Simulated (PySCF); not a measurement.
Caution: the highest occupied level lies above zero: the isolated polyanion is unbound against loss of an electron, or held by its Coulomb barrier alone, so the level follows the basis.  The geometry has C5v symmetry (within 0.05 Å) and had no frequency check at the DFT level, so a distortion to lower symmetry isn't ruled out.

B3LYP has the VWN-RPA correlation part, as in Gaussian. Delta-SCF ions had no search for a lower state. 

Z-matrix (Å, degrees):
```
B
H 1 1.2194
B 1 1.7794 2 120.95
H 3 1.2234 1 118.93 2 -1.99
B 1 1.7794 2 120.95 3 74.59
H 5 1.2234 1 118.93 2 1.99
B 5 1.7794 6 118.94 1 -70.09
H 7 1.2194 5 120.95 6 -1.99
B 7 1.7794 8 120.95 5 74.59
H 9 1.2234 7 118.93 8 1.99
B 3 1.7794 4 118.94 1 70.09
H 11 1.2194 3 120.95 4 1.99
B 11 1.7794 12 120.95 3 -74.59
H 13 1.2234 11 118.93 12 -1.99
B 9 1.7794 10 118.93 7 -70.08
H 15 1.2194 9 120.95 10 -1.99
B 15 1.7794 16 120.95 9 74.58
H 17 1.2234 15 118.93 16 2.00
B 17 1.7794 18 118.93 15 -70.08
H 19 1.2194 17 120.95 18 -2.00
B 11 1.7829 12 120.96 3 142.70
H 21 1.2182 11 121.44 12 0.00
Al 17 2.1392 18 116.16 19 -144.96
H 23 1.6108 17 132.66 18 0.00
```
Charge -2, spin multiplicity 1.

### Question
Estimate the HOMO, vertical detachment energy (Delta-SCF) and total energy that B3LYP-D3(BJ)/def2-SVPD // PBE0-D3(BJ)/def2-SVP (PySCF) returns for this input.

### Answer

```
Property                                      Result
--------------------------------------  ------------
HOMO                                         1.04 eV
vertical detachment energy (Delta-SCF)       0.57 eV
total energy                            -523.0823 Ha
```
